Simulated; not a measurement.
The numbers below are computed, except where a source is named.
Numerical settings for neutral seaborgium, [Rn] 5f14 6d4 7s2. Code: a radial shooting solver on a logarithmic mesh with Libxc functionals. Model: scalar-relativistic Kohn-Sham, BLYP, spin-unpolarised, spherical densities, finite nucleus; Fermi nuclear charge, rms radius 5.97 fm (estimated from 0.836 A^(1/3) + 0.57 fm). The defaults (mesh step 0.008 in ln r, mesh end at 40 bohr or more with all orbitals vanishing there, Anderson mixing 0.5 over 9 steps, residual threshold near 1e-9 with the energy settled to 1e-9 hartree or 1e-11 of itself, here a cap of 94 iterations) give E = -40455.905 hartree and 6d at -3.554 eV in 15 iterations. Run on one thread of a shared host, so times are rough (Arm Neoverse V2): 0.18 s of CPU time, 0.18 s wall, 15 iterations on 2440 mesh points. Changes against that run (0 stands for a change within the tolerance of the run):

| setting | iterations | converged | E (mhartree) | e(6d) (meV) | CPU (s) |
|---|---|---|---|---|---|
| mesh step in ln r 0.012 | 15 | yes | 0 | 0 | 0.13 |
| mesh step in ln r 0.003 | 17 | yes | 0 | 0 | 0.51 |
| mesh step in ln r 0.03 | 15 | yes | +0.0389 | 0 | 0.06 |
| mesh end (bohr) 2 | 14 | level above zero | +2.33e+04 | +9.15e+04 | 0.27 |
| mesh end (bohr) 20 | 15 | yes | 0 | 0 | 0.18 |
| residual threshold 1e-13 | 25 | yes | 0 | 0 | 0.23 |
| residual threshold 1e-05 | 11 | yes | 0 | -0.019 | 0.15 |
| mixing 0.05 | 30 | yes | 0 | 0 | 0.35 |
| linear mixing, mixing 0.05 | 94 | no | -35.2 | -21.3 | 1.1 |
| linear mixing, mixing 0.8 | 94 | no | +1.92e+05 | +3.55e+03 | 2.2 |
| mixing history 3 | 17 | yes | 0 | 0 | 0.2 |
| iteration cap 3 | 3 | no | -905 | -154 | 0.06 |

Settled on a wrong energy, with an occupied level pushed above zero by the early mesh end: mesh end (bohr) 2 (+23.3 hartree). Apart from these: no run marked as converged misses the energy by more than 1 mhartree. A mesh that ends early acts as a hard wall.
